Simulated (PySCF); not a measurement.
Predicted microwave data (PBE0-D3(BJ)/def2-SVP geometry optimisation, gas phase (PySCF)) for one isomer of C8H7NS:

* Rotational constants: A = 4091, B = 559.8, C = 494.0 MHz
* Dipole components: |μa| = 5.23 D, |μb| = 0.96 D, |μc| = 0.00 D
* Inertial defect: -3.28 u·Å²
* κ: -0.96

Question: Which candidate fits, each taken in the one conformer that was computed?
A. `[SH:1][c:2]1[cH:3][cH:4][cH:5][c:6]2[cH:7][cH:8][nH:9][c:10]12` with H–S1–C2–C3 0°
B. `[CH3:1][S:2][c:3]1[cH:4][cH:5][c:6]([C:7]#[N:8])[cH:9][cH:10]1` with C1–S2–C3–C4 0°
C. `[CH2:1]=[CH:2][c:3]1[cH:4][s:5][c:6]2[cH:7][cH:8][nH:9][c:10]12` with C1–C2–C3–C4 180°

Answer: B. It is CSc1ccc(C#N)cc1, a near-prolate asymmetric top, point group Cs. The candidates at the same level (rigid rotor, commonest isotopes):

| SMILES | A (MHz) | B (MHz) | C (MHz) | μa (D) | μb (D) | μc (D) | Δ (u·Å²) | point group | rotor |
| --- | --- | --- | --- | --- | --- | --- | --- | --- | --- |
| C=Cc1csc2cc[nH]c12 | 1676 | 1223 | 707.2 | 1.14 | 1.70 | 0.00 | 0.00 | Cs | asymmetric top |
| CSc1ccc(C#N)cc1 | 4091 | 559.8 | 494.0 | 5.23 | 0.96 | 0.00 | -3.28 | Cs | near-prolate asymmetric top |
| Sc1cccc2cc[nH]c12 | 1782 | 1167 | 704.9 | 0.44 | 1.13 | 0.00 | 0.00 | Cs | asymmetric top |

`Sc1cccc2cc[nH]c12` has B 108 % too high; `C=Cc1csc2cc[nH]c12` has B 119 % too high. In the right answer the mirror of this Cs structure is the ab plane, so μc vanishes by symmetry. No structure here is proved a minimum.

Run times: 3 timed runs behind this (PBE0-D3(BJ)/def2-SVP geometry optimisation; inputs of 17 atoms) needed 2.2 to 4.9 min of wall time each, on one thread of Arm Neoverse V1 (where recorded). Some hosts were shared with other jobs.
